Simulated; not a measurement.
Trial structure: H8O3Si3 (intended: SMILES O[SiH](O)O[SiH2][SiH3]), all coordinates scaled by 0.85.

```xyz
14

O     -1.8356    -1.2868     0.7798
Si    -1.6272     0.1455     0.5776
O     -2.0853     0.5391    -0.7530
O     -0.2154     0.4941     0.7639
Si     0.5461    -0.2316    -0.2544
Si     2.3803     0.2257    -0.0943
H     -1.8470    -1.6169     0.0056
H     -2.3009     0.7654     1.4283
H     -1.9464     1.3685    -0.7886
H      0.1585     0.0846    -1.4008
H      0.4296    -1.4655    -0.0873
H      2.7877    -0.0882     1.0448
H      2.5166     1.4566    -0.2625
H      3.0391    -0.3906    -0.9592
```
Charge 0, spin multiplicity 1.

Question: Describe the outcome of relaxing it with PBE0/def2-TZVP, restricted.

Answer: After 75 energy evaluations the energy has fallen by 11.96 eV and the intended bonds are there. Against the start: No longer counted as bonds: Si2–Si5 (2.36 → 3.14 Å). The end point (C1): very flat minimum (lowest mode 16 cm⁻¹; its symmetry is not resolved).

Final geometry:
```xyz
14

O     -2.0189    -1.1158     1.3565
Si    -1.6916     0.2668     0.5622
O     -3.0846     0.8295    -0.0817
O     -0.6276     0.0732    -0.6564
Si     0.8436    -0.4906    -1.1226
Si     2.5750     0.2837     0.2610
H     -2.6626    -1.7128     0.9716
H     -1.1076     1.1779     1.5621
H     -3.0205     1.3550    -0.8799
H      1.0726    -0.0317    -2.5190
H      0.8316    -1.9799    -1.1240
H      2.3829    -0.1750     1.6633
H      2.6380     1.7706     0.2508
H      3.8699    -0.2510    -0.2440
```

Bonds are judged by distance (1.2 times the sum of covalent radii, 1.32 for bridging hydrogen, 1.5 where pieces are held stiffly; atoms across a flat four-ring of two O, N, S or halogen bridges, and doubly bridged s-block atoms, are not joined).
